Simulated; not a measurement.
Reactions of FH3SSi2, SMILES `F[SiH]1[SiH2]S1`.

Computed with an electronic-structure code on PBE0-D4/def2-TZVP structures; ΔE is electronic, products minus reactants. CCSD(T)/CBS adds triple-zeta CCSD(T) − MP2 to the extrapolated MP2 energy (def2 sets, frozen cores). This one scheme is used for every species. DFT in def2-TZVPP. B3LYP here is the variant with VWN-RPA as its local correlation; programs differ in this. Elements past krypton have def2 core potentials. For Ge, Sn outer-core shells are correlated without core-valence functions, which leaves a few kJ/mol of doubt a bond. Scalar relativity is left out up to krypton. Each species was taken in one conformer, which may not be the lowest.

```csv
reaction,B2PLYP (kcal/mol),B3LYP-D4 (kcal/mol),PBE-D4 (kcal/mol),PBE0-D4 (kcal/mol)
`F[SiH]1[SiH2]S1` + `[NH2][Sn]([F])([F])[F]` → `N[SiH]1[SiH2]S1` + `[F][Sn]([F])([F])[F]`,12.5,12.2,11.0,11.5
`F[SiH]1[SiH2]S1` + `B[C@H]1C[Si@H]1Cl` → `Cl[SiH]1[SiH2]S1` + `B[C@@H]1C[Si@@H]1F`,0.1,0.1,0.3,0.2
`F[SiH]1[SiH2]S1` + `C/N=C(\C)O` → `C[Si]1(F)[SiH2]S1` + `CC(=N)O`,-20.4,-20.3,-20.2,-20.9
`F[SiH]1[SiH2]S1` + `CN[CH2][AlH][NH2]` → `[NH2][AlH][SiH]1[SiH2]S1` + `CNCF`,29.6,28.3,24.0,25.2
`F[SiH]1[SiH2]S1` + `NB(Cl)CO` → `O[SiH]1[SiH2]S1` + `NB(Cl)CF`,10.2,9.8,9.7,9.9
`F[SiH]1[SiH2]S1` + `N[CH]([SiH3])[GeH3]` → `[SiH3][SiH]1[SiH2]S1` + `N[CH](F)[GeH3]`,37.3,35.4,30.9,33.2
`F[SiH]1[SiH2]S1` + `C[SiH2][SiH](O)Cl` → `C[SiH]1[SiH2]S1` + `O[SiH](Cl)[SiH2]F`,1.3,1.4,1.8,1.6
`F[SiH]1[SiH2]S1` + `[F][GeH2][F]` → `[SiH2]1[SiH2]S1` + `[F][GeH]([F])[F]`,13.8,14.4,13.3,13.4
```

Q: Give the CCSD(T)/CBS values in the same order. (Best estimate.)

A: The calculation gave: 12.4, 0.3, -20.9, 30.1, 10.8, 39.1, 1.3, 14.1 kcal/mol.

Largest T1 diagnostic: 0.015, for `[F][Sn]([F])([F])[F]`.

Wall times of runs on species here (5 to 14 atoms): PBE-D4/def2-TZVPP single point (25 runs), 1.2 to 5.5 s each; PBE0-D4/def2-TZVP vibrational analysis (18 runs), 23 s to 4 min each. They ran on 2 to 4 threads of various AMD EPYC, Arm Neoverse and Intel Xeon processors (where recorded). Some hosts were shared with other jobs. The program was a development build.
